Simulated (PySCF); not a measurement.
Screening by computed properties: pick the candidate that meets the target.

Each SMILES stands for a single optimised conformer of the isolated species, non-relativistic unless stated; the electronic structure was computed with PySCF and density fitting.

The conformers computed, where there is a choice (atom-mapped SMILES and torsion angles):
- `[CH3:1][Si@H:2]([OH:3])[SiH:4]([SiH3:5])[SiH3:6]`: C1–Si2–Si4–Si5 169°, H–O3–Si2–C1 53°
- `[CH3:1][SiH2:2][SiH2:3][SiH2:4][O:5][SiH3:6]`: C1–Si2–Si3–Si4 -151°, Si2–Si3–Si4–O5 -19°, Si3–Si4–O5–Si6 173°
- `[SiH3:1][O:2][C:3]([SiH3:4])([SiH3:5])[SiH3:6]`: Si1–O2–C3–Si4 62°
- `[SiH3:1][O:2][C@@H:3]([SiH3:4])[SiH2:5][SiH3:6]`: Si1–O2–C3–Si4 100°, O2–C3–Si5–Si6 -47°
- `[NH2:1][SiH2:2][SiH2:3][CH:4]([F:5])[F:6]`: N1–Si2–Si3–C4 -178°, Si2–Si3–C4–F5 59°, H–N1–Si2–Si3 -169°, H–N1–Si2–Si3 53°
- `[F:1][CH2:2][SiH2:3][NH:4][SiH2:5][F:6]`: F1–C2–Si3–N4 -58°, C2–Si3–N4–Si5 26°, Si3–N4–Si5–F6 178°

Task: Wanted: dipole moment between 0.6 D and 0.8 D (CAM-B3LYP/def2-SVPD) and static isotropic polarisability below 130 au (CAM-B3LYP/def2-SVPD), at GFN2-xTB geometries. Which candidate meets both?
A. `C[Si@H](O)[SiH]([SiH3])[SiH3]`
B. `[SiH3]O[C@@H]([SiH3])[SiH2][SiH3]`
C. `N[SiH2][SiH2]C(F)F`
D. `C(F)[SiH2]N[SiH2]F`
E. `[SiH3]OC([SiH3])([SiH3])[SiH3]`
F. `C[SiH2][SiH2][SiH2]O[SiH3]`

Result: E. Computed values:
```
                          species  dipole moment  static isotropic polarisability
       C[SiH2][SiH2][SiH2]O[SiH3]         0.48 D                         126.7 au
   [SiH3]OC([SiH3])([SiH3])[SiH3]         0.67 D                         121.0 au
[SiH3]O[C@@H]([SiH3])[SiH2][SiH3]         1.02 D                         124.4 au
    C[Si@H](O)[SiH]([SiH3])[SiH3]         1.92 D                         133.9 au
               C(F)[SiH2]N[SiH2]F         2.39 D                          69.7 au
               N[SiH2][SiH2]C(F)F         2.75 D                          77.8 au
```

Task: Wanted: lowest singlet excitation above 6.2 eV (TDDFT CAM-B3LYP/def2-SVPD) and electronic spatial extent ⟨r²⟩ about the centre of nuclear charge above 1600 bohr² (CAM-B3LYP/def2-SVPD), at GFN2-xTB geometries. Which candidate meets both?
A. `[SiH3]C([SiH3])(O[SiH3])[SiH3]`
B. `C[Si@H](O)[SiH]([SiH3])[SiH3]`
C. `N[SiH2][SiH2]C(F)F`
D. `C[SiH2][SiH2][SiH2]O[SiH3]`

Result: B. Computed values:
```
                       species  lowest singlet excitation  electronic spatial extent ⟨r²⟩ about the centre of nuclear charge
            N[SiH2][SiH2]C(F)F                    5.77 eV                                                         1142 bohr²
    C[SiH2][SiH2][SiH2]O[SiH3]                    6.18 eV                                                         2105 bohr²
[SiH3]C([SiH3])(O[SiH3])[SiH3]                    6.28 eV                                                         1505 bohr²
 C[Si@H](O)[SiH]([SiH3])[SiH3]                    6.45 eV                                                         1783 bohr²
```

Timing: 6 timed runs behind this (TDDFT CAM-B3LYP/def2-SVPD; inputs of 13 to 18 atoms) took 34 to 86 s of wall time each (median 59 s), on one thread of various Arm Neoverse processors. The hosts were shared, so the times are rough.
